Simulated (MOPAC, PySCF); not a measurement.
CH3B2N, SMILES `C1=BB1N` (H–N–B–C torsion 180°), neutral singlet in the gas phase. 

Cartesian coordinates (Å):
```xyz
7

N     -1.2661    -0.0717     0.0007
B      0.0054     0.4679    -0.0429
B      1.3077     1.2718    -0.1108
C      1.5639    -0.0521     0.0120
H     -2.0901     0.5006    -0.0556
H     -1.4504    -1.0557     0.0902
H      1.9296    -1.0609     0.1064
```
Charge 0, spin multiplicity 1.

All levels are single points at this geometry (PBE0-D3(BJ)/def2-TZVP); Pople sets use spherical d functions. Orbital energies aren't observables, and empty levels follow the basis.

```
level                            HOMO (eV)  LUMO (eV)  gap (eV)  dipole (D)  vertical IE, Delta-SCF (eV)
-------------------------------  ---------  ---------  --------  ----------  ---------------------------
PBE-D3(BJ)/def2-TZVP in PySCF        -5.98      -2.86      3.12        2.83                         9.20
PBE0-D3(BJ)/def2-TZVP in PySCF       -7.11      -1.95      5.16        2.75                         9.26
ωB97X-D3(BJ)/def2-TZVP in PySCF      -9.46       0.14      9.60        2.72                         9.43
BP86/6-31G* in PySCF                 -5.62      -2.48      3.13        2.93                            –
M06-2X/6-31G* in PySCF               -7.91      -0.59      7.32        2.80                            –
PBE/6-31G* in PySCF                  -5.53      -2.39      3.14        2.92                         8.91
SVWN5/6-31G* in PySCF                -5.65      -2.52      3.13        2.95                         9.13
PM6 in MOPAC                         -8.87      -0.74      8.13        3.46                            –
PM7 in MOPAC                         -9.25      -0.67      8.58        1.27                            –
```
